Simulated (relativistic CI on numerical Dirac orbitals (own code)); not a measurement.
**Radial parameters of Mt7+**

Method of calculation: Dirac-Coulomb-Breit CI, orbitals from a KLI potential per configuration, model QED, unscaled Slater integrals (own radial code, finite nucleus).

Slater integrals F^k, G^k are unscaled and averaged over j, outside the closed core [Xe] 4f14 5d10 5f14 6s2; ζ comes from projecting the Hamiltonian with its Breit term on Σ l·s of the shell.

- 6p⁶6d²: F^2(6d,6d) = 69405, F^4(6d,6d) = 47524, ζ(6d) = 10058 cm⁻¹; <r>(6d) = 1.562, <r^2>(6d) = 2.727 (bohr units).
- 6p⁶6d7s: ζ(6d) = 10330, G^2(6d,7s) = 35077 cm⁻¹; <r>(6d) = 1.56, <r^2>(6d) = 2.721, <r>(7s) = 2.032, <r^2>(7s) = 4.559 (bohr units).
- 6p⁶6d6f: ζ(6d) = 10534, F^2(6d,6f) = 44342, F^4(6d,6f) = 27440, G^1(6d,6f) = 43869, G^3(6d,6f) = 27899, G^5(6d,6f) = 20234, ζ(6f) = 515.14 cm⁻¹; <r>(6d) = 1.552, <r^2>(6d) = 2.697, <r>(6f) = 2.366, <r^2>(6f) = 6.264 (bohr units).

Problem. Give the Racah parameters of the d shell in 6p⁶6d².

Solution. B = F²/49 − 5F⁴/441 = 878 cm⁻¹ and C = 35F⁴/441 = 3772 cm⁻¹.

Averages of the first 10 configurations, taken without configuration mixing, which lowers the lowest level and can move excited configurations by several eV; other configurations of the list can lie among them:

```tsv
Configuration	Parity	States	Average energy above the lowest level (eV)
6p⁶6d²	even	45	4.5
6p⁶6d7s	even	20	13.3
6p⁶7s²	even	1	23.6
6p⁶6d6f	odd	140	44.0
6p⁶7s7p	odd	12	39.6
6p⁶6d7p	odd	60	30.2
6p⁵6d³	odd	720	62.8
6p⁶6f7s	odd	28	54.1
6p⁶6f²	even	91	85.3
6p⁶7p²	even	15	57.6
```

The run behind this needed 2.3 s on one thread (processor not recorded).
